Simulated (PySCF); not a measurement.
In(Cl)(OH)2(NH3) (ClH5InNO2), SMILES N.[In]([OH])([Cl])[OH] (of its parts, which are bonded in the computed structure), neutral, multiplicity 1.

Geometry optimised at B3LYP-D3(BJ)/def2-SVP. The structure was generated by enumeration; whether it is a known compound was not checked. The def2 effective core potentials stand for the cores of In; spin–orbit coupling is left out. Other conformers were not sampled.

All values below come from PBE/def2-TZVP run with PySCF.

The molecule is in vacuum.

```json
{
  "total_energy": "-858.35748 hartree",
  "highest_occupied_level": "-6.36 eV",
  "lowest_empty_level": "-2.20 eV",
  "orbital_gap": "4.17 eV",
  "dipole_moment": "3.62 D",
  "quadrupole, principal values (traceless, Buckingham form, about the centre of nuclear charge)": "-17.89, -3.95, 21.84 D·Å",
  "mean_static_polarisability": "68.2 bohr³ (10.11 Å³)",
  "polarisability_principal_values": "60.7, 67.1, 76.8 bohr³"
}
```
